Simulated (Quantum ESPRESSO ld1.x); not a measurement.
Results of a calculation; reference values are marked as such.
Question: Cf3+, configuration [Rn] 5f8 7s1 (not the ground configuration). Level of theory: Dirac Kohn-Sham, PBEsol, spin-unpolarised, spherical densities, point nucleus; open shells fill j = l - 1/2 first (ld1.x of Quantum ESPRESSO 7.5). Some entries of the table are withheld. Estimate them.

orbital,occ.,eigenvalue (hartree),r(max) (bohr),<1/r> (bohr^-1)
1s1/2,2,-4977.61,0.0072,139.0
2s1/2,2,-953.669,0.044,35.62
2p1/2,2,-921.036,0.032,35.44
2p3/2,4,-727.348,0.040,24.53
3s1/2,2,-246.480,0.125,12.83
3p1/2,2,-231.730,0.115,12.70
3p3/2,4,-186.358,0.134,9.806
3d3/2,4,(1),0.103,9.711
3d5/2,6,(2),0.107,9.170
4s1/2,2,-66.0270,0.276,5.501
4p1/2,2,-59.2784,0.271,5.380
4p3/2,4,-47.0707,0.308,4.385
4d3/2,4,(3),0.296,4.212
4d5/2,6,(4),0.306,4.021
4f5/2,6,-20.5483,0.256,3.778
4f7/2,8,-19.9487,0.261,3.706
5s1/2,2,-16.0880,0.566,2.487
5p1/2,2,-13.3470,(5),2.372
5p3/2,4,-10.2312,(6),1.994
5d3/2,4,-6.25522,0.691,1.777
5d5/2,6,-5.79031,0.714,1.702
6s1/2,2,-3.30865,1.17,1.058
6p1/2,2,-2.47084,1.27,0.9487
6p3/2,4,-1.93121,1.47,0.7938
5f5/2,6,(7),0.851,1.222
5f7/2,2,(8),0.872,1.191
7s1/2,1,-0.95014,2.69,0.4384

Answer: 
(1) 3d3/2 eigenvalue (hartree): -163.762
(2) 3d5/2 eigenvalue (hartree): -154.924
(3) 4d3/2 eigenvalue (hartree): -36.5711
(4) 4d5/2 eigenvalue (hartree): -34.3839
(5) 5p1/2 r(max) (bohr): 0.575
(6) 5p3/2 r(max) (bohr): 0.649
(7) 5f5/2 eigenvalue (hartree): -1.46371
(8) 5f7/2 eigenvalue (hartree): -1.39646

Run time: the run behind this took 1.6 s of wall time on one thread (processor not recorded).
